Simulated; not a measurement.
Values are calculated unless marked as measured or tabulated.
Nb3+, 38 electrons, occupied as [Kr] 4d1.5 5p0.5 (fractional occupations, a model configuration).

Level of theory: scalar-relativistic Kohn-Sham, PBE, spin-unpolarised, spherical densities, finite nucleus; Fermi nuclear charge, rms radius 4.324 fm (a radial shooting solver on a logarithmic mesh with Libxc functionals).

Energy parts (hartree):
| part | energy |
|---|---|
| total | -3817.68979 |
| kinetic | 3930.85158 |
| electron-nucleus | -9150.55308 |
| Hartree | 1519.66147 |
| exchange-correlation | -117.64976 |

Orbitals (lengths in bohr, moments of r in powers of bohr; r(90%) holds 90 % of the orbital's charge):
| orbital | occ. | eigenvalue (hartree) | <r> | <r^4> | <1/r> | r(90%) |
|---|---|---|---|---|---|---|
| 1s | 2 | -692.4400 | 0.03610 | 7.988e-06 | 42.40 | 0.0646 |
| 2s | 2 | -97.95165 | 0.1580 | 0.001493 | 9.526 | 0.244 |
| 2p | 6 | -87.59809 | 0.1377 | 0.001071 | 9.272 | 0.224 |
| 3s | 2 | -17.39266 | 0.4431 | 0.07864 | 3.253 | 0.655 |
| 3p | 6 | -14.00795 | 0.4457 | 0.08764 | 3.091 | 0.674 |
| 3d | 10 | -8.47683 | 0.4327 | 0.09980 | 2.856 | 0.694 |
| 4s | 2 | -3.36438 | 1.142 | 3.261 | 1.188 | 1.66 |
| 4p | 6 | -2.46579 | 1.264 | 5.155 | 1.058 | 1.86 |
| 4d | 1.5 | -1.19817 | 1.679 | 18.73 | 0.7810 | 2.58 |
| 5p | 0.5 | -0.76869 | 3.206 | 189.9 | 0.4049 | 4.59 |

The highest occupied level is 5p at -20.917 eV. The electron density at the nucleus is 8.407e+04 e/bohr^3 (large components only). The density falls to 0.001 e/bohr^3 at r = 3.79 bohr.

Run on one thread of a shared host, so times are rough (Arm Neoverse V2): 0.1 s of CPU time, 0.1 s wall, 15 iterations on 2213 mesh points.
